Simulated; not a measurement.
Two members of one family (1-butyl-3-methylimidazolium salts), computed with an electronic-structure code in the gas phase; def2 core potentials for I, no spin–orbit coupling. Binding counts from free atoms in the multiplicity of their measured ground term, without zero-point energy. The structures are stationary points that may keep the symmetry of their start.

First: 1-butyl-3-methylimidazolium iodide (singlet, charge 0, PBE-D4/def2-SVP geometry).

```xyz
26

C    -0.0921   -1.2034    3.4801
C    -0.5883   -0.3476    2.3149
C    -1.1044   -1.1789    1.1370
C    -1.6221   -0.3656   -0.0465
N    -0.6103    0.5096   -0.6388
C    -0.8647    1.7179   -1.2752
C     0.2656    2.0647   -1.9689
N     1.2069    1.0667   -1.7517
C     2.4450    0.8765   -2.4845
C     0.6145    0.0659   -1.0405
H    -0.8985   -1.8547    3.8765
H     0.2765   -0.5795    4.3197
H     0.7411   -1.8670    3.1663
H    -1.3984    0.3317    2.6632
H     0.2296    0.3217    1.9665
H    -0.3227   -1.8852    0.7791
H    -1.9406   -1.8301    1.4699
H    -1.9543   -1.0502   -0.8625
H    -2.4693    0.2834    0.2567
H    -1.8228    2.2327   -1.1702
H     0.4840    2.9422   -2.5834
H     3.2554    0.5656   -1.7976
H     2.7304    1.8252   -2.9734
H     2.2795    0.0756   -3.2416
H     1.1606   -0.7584   -0.5768
I    -0.0003   -1.9589   -3.0184
```

| level | HOMO (eV) | LUMO (eV) | gap (eV) | binding per atom (eV) |
| --- | --- | --- | --- | --- |
| PBE-D4/def2-SVP | -4.12 | -1.40 | 2.72 | 4.37 |
| PBE-D4/def2-TZVP | -4.39 | -1.58 | 2.81 | 4.31 |
| r2SCAN-D4/def2-TZVP | -4.61 | -1.45 | 3.17 | 4.19 |
| PBE0-D4/def2-SVP | -5.15 | -0.61 | 4.55 | 4.29 |
| PBE0-D4/def2-TZVP | -5.33 | -0.76 | 4.57 | 4.23 |

Second: 1-butyl-3-methylimidazolium tetrafluoroborate (singlet, charge 0, PBE-D4/def2-SVP geometry).

Cartesian coordinates in Å:
```
C 2.542 0.059 3.437
C 1.355 0.498 2.576
C 0.569 -0.680 1.993
C -0.666 -0.306 1.175
N -0.347 0.463 -0.040
C -0.280 1.837 -0.181
C -0.089 2.095 -1.519
N -0.043 0.868 -2.162
C 0.035 0.623 -3.601
C -0.203 -0.104 -1.247
H 2.209 -0.561 4.294
H 3.093 0.929 3.845
H 3.260 -0.549 2.850
H 0.667 1.131 3.181
H 1.721 1.149 1.751
H 1.237 -1.314 1.369
H 0.217 -1.340 2.816
H -1.207 -1.203 0.818
H -1.372 0.312 1.764
H -0.392 2.516 0.669
H 0.003 3.040 -2.062
H 1.086 0.460 -3.913
H -0.374 1.498 -4.136
H -0.581 -0.271 -3.817
H -0.301 -1.183 -1.442
F -1.463 -2.602 -0.834
B -2.471 -2.008 -1.692
F -3.546 -2.849 -1.842
F -2.831 -0.767 -1.105
F -1.826 -1.741 -2.944
```

Estimate the same table for the second.


```
              level  HOMO (eV)  LUMO (eV)  gap (eV)  binding per atom (eV)
    PBE-D4/def2-SVP      -6.42      -1.86      4.55                   4.63
   PBE-D4/def2-TZVP      -6.87      -2.00      4.87                   4.56
r2SCAN-D4/def2-TZVP      -7.24      -1.83      5.41                   4.44
   PBE0-D4/def2-SVP      -8.20      -0.90      7.29                   4.53
  PBE0-D4/def2-TZVP      -8.21      -1.02      7.19                   4.46
```

Wall time of the runs with 26 to 30 atoms in the input: PBE-D4/def2-SVP single point (3 runs), 4.7 to 24 s each; PBE-D4/def2-TZVP single point (5 runs), 10 to 25 s each; r2SCAN-D4/def2-TZVP single point (2 runs), 22 to 38 s each; PBE0-D4/def2-SVP single point (5 runs), 8.5 to 63 s each; PBE0-D4/def2-TZVP single point (5 runs), 34 to 93 s each; PBE-D4/def2-SVP relaxation (2 runs), 76 s to 2.5 min each. They ran on 4 threads of Arm Neoverse V1 or Arm Neoverse V2. Launch command: `dft run in.yaml --threads 4 --pin off --events-out ev --progress --plain --max-ram 6963MiB`. The times give a sense of scale, and aren't a controlled comparison. The hosts were shared, and the program was a development build.
